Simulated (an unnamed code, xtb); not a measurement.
## Ligand exchange: CH3Na + HI → NaI + CH4

Species: CH3Na `[CH3][Na]`, singlet; HI (hydrogen iodide), singlet; NaI (Sodium Iodide), singlet; CH4 (methane) `C`, singlet. The partners trade CH3 for I: Na–CH3 and H–I bonds give way to Na–I and H–CH3.

Shapes, held fixed at every level: PBE0-D4/def2-TZVP. Programs: unnamed code, xtb 6.7.1. The zero-point and thermal change to 298 K, harmonic and unscaled (PBE0-D4/def2-TZVP), is +18.0 kJ/mol.

Question: Estimate ΔH(298 K) of this reaction.

Answer: The highest level, CCSD(T)/def2-TZVPP, gives ΔH(298 K) = -293.0 kJ/mol; the levels span -347.5 to -227.8. GFN1-xTB strays far from the other rows. The column of differences is taken from that level and isn't an error. No measured value is set beside it here. For atoms past krypton def2 sets carry core potentials with scalar relativity. Correlated rows may include outer-core shells of I, Na, which these sets cover unevenly. Core time is wall time times threads, on shared x86 and Arm servers, and rough.

```json
{"level": "GFN1-xTB", "kind": "semi-empirical", "ΔH(298 K) (kJ/mol)": "-227.8", "less CCSD(T)/def2-TZVPP": "+65.2", "core time (sum over the molecules)": "–"}
{"level": "HF/def2-TZVPP", "kind": "Hartree–Fock", "ΔH(298 K) (kJ/mol)": "-347.5", "less CCSD(T)/def2-TZVPP": "-54.5", "core time (sum over the molecules)": "–"}
{"level": "B3LYP-D4/def2-TZVPP", "kind": "global hybrid", "ΔH(298 K) (kJ/mol)": "-289.3", "less CCSD(T)/def2-TZVPP": "+3.7", "core time (sum over the molecules)": "5.7 s"}
{"level": "r2SCAN0-D4/def2-TZVPP", "kind": "global hybrid", "ΔH(298 K) (kJ/mol)": "-316.3", "less CCSD(T)/def2-TZVPP": "-23.3", "core time (sum over the molecules)": "7.6 s"}
{"level": "wB97X-V/def2-TZVPP", "kind": "range-separated hybrid", "ΔH(298 K) (kJ/mol)": "-305.0", "less CCSD(T)/def2-TZVPP": "-12.0", "core time (sum over the molecules)": "12 s"}
{"level": "B2PLYP/def2-TZVPP", "kind": "double hybrid", "ΔH(298 K) (kJ/mol)": "-295.7", "less CCSD(T)/def2-TZVPP": "-2.7", "core time (sum over the molecules)": "7.8 s"}
{"level": "MP2/def2-SVP", "kind": "perturbation theory", "ΔH(298 K) (kJ/mol)": "-323.0", "less CCSD(T)/def2-TZVPP": "-30.0", "core time (sum over the molecules)": "–"}
{"level": "CCSD(T)/def2-SVP", "kind": "coupled cluster or CI", "ΔH(298 K) (kJ/mol)": "-312.7", "less CCSD(T)/def2-TZVPP": "-19.7", "core time (sum over the molecules)": "3.1 s"}
{"level": "CCSD(T)/def2-TZVPP", "kind": "coupled cluster or CI", "ΔH(298 K) (kJ/mol)": "-293.0", "less CCSD(T)/def2-TZVPP": "0.0", "core time (sum over the molecules)": "13 s"}
```

Cost: 43 timed runs behind this, on 1 to 2 threads of various AMD EPYC, Arm Neoverse and Intel Xeon processors (where recorded). Among them: B3LYP-D4/def2-TZVPP single point in the unnamed code (4 runs, 2 to 5 atoms), 0.4 to 1.1 s each on 2 threads; wB97X-V/def2-TZVPP single point in the unnamed code (4 runs, 2 to 5 atoms), 0.75 to 2.2 s each on 2 threads; PBE0-D4/def2-TZVP vibrational analysis in the unnamed code (4 runs, 2 to 5 atoms), 1.7 to 12 s each on 2 threads. Some hosts were shared, so the times are rough. The unnamed code was a development build.
